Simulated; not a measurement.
Pr7+, 52 electrons, occupied as [Ar] 3d10 4s2 4p5 4d10 5s2 5p5 (not the ground configuration).

Method: scalar-relativistic Kohn-Sham, LDA (Slater exchange, Perdew-Wang correlation), spin-polarised, spherical densities, finite nucleus; open shells are filled with parallel spins first (spin-orbit coupling, left out, can overturn this in heavy ions); Fermi nuclear charge, rms radius 4.8919 fm; computed with a radial shooting solver on a logarithmic mesh with Libxc functionals.

Energy parts (eV):
part                      energy
total                 -250624.23
kinetic                266133.26
electron-nucleus      -602003.99
Hartree                 90802.04
exchange-correlation    -5555.54

Orbitals (lengths in bohr, moments of r in powers of bohr; r(max) is where P^2 peaks; r(90%) holds 90 % of the orbital's charge):
| orbital | occ. | eigenvalue (eV) | r(max) | <r^4> | r(90%) |
|---|---|---|---|---|---|
| 1s up | 1 | -41897.75 | 0.01543 | 1.650e-06 | 0.0435 |
| 1s down | 1 | -41897.13 | 0.01543 | 1.650e-06 | 0.0435 |
| 2s up | 1 | -6848.703 | 0.08734 | 0.0002706 | 0.159 |
| 2s down | 1 | -6848.310 | 0.08734 | 0.0002706 | 0.159 |
| 2p up | 3 | -6144.941 | 0.07029 | 0.0001984 | 0.147 |
| 2p down | 3 | -6144.404 | 0.07029 | 0.0001984 | 0.147 |
| 3s up | 1 | -1578.869 | 0.2494 | 0.01090 | 0.400 |
| 3s down | 1 | -1578.300 | 0.2494 | 0.01089 | 0.400 |
| 3p up | 3 | -1355.858 | 0.2441 | 0.01136 | 0.405 |
| 3p down | 3 | -1355.239 | 0.2441 | 0.01135 | 0.405 |
| 3d up | 5 | -1041.660 | 0.2004 | 0.009336 | 0.387 |
| 3d down | 5 | -1041.067 | 0.2005 | 0.009324 | 0.387 |
| 4s up | 1 | -409.5233 | 0.5751 | 0.2596 | 0.879 |
| 4s down | 1 | -407.9069 | 0.5751 | 0.2600 | 0.879 |
| 4p up | 3 | -335.2161 | 0.5985 | 0.3306 | 0.936 |
| 4p down | 2 | -333.6320 | 0.5986 | 0.3313 | 0.936 |
| 4d up | 5 | -228.4767 | 0.6232 | 0.4928 | 1.04 |
| 4d down | 5 | -226.9705 | 0.6234 | 0.4943 | 1.04 |
| 5s up | 1 | -131.9510 | 1.249 | 5.327 | 1.87 |
| 5s down | 1 | -130.7866 | 1.250 | 5.368 | 1.87 |
| 5p up | 3 | -109.2906 | 1.361 | 7.780 | 2.06 |
| 5p down | 2 | -108.1775 | 1.362 | 7.879 | 2.06 |

The highest occupied level is 5p down at -108.18 eV. The spin density at the nucleus is -1.097 e/bohr^3 (1s -2.757, 2s 0.478, 3s 0.087, 4s 0.784, 5s 0.310). Summed over all electrons, <r^2> = 26.00 bohr^2, which gives a Langevin (diamagnetic) susceptibility term of -20.6 x 10^-6 cm^3/mol. Spin moment in Bohr magnetons: 2. The electron density at the nucleus is 4.32e+05 e/bohr^3 (large components only). The density falls to 0.001 e/bohr^3 at r = 2.91 bohr.

Run time: the run behind this took 0.2 s of wall time on one thread (processor not recorded).
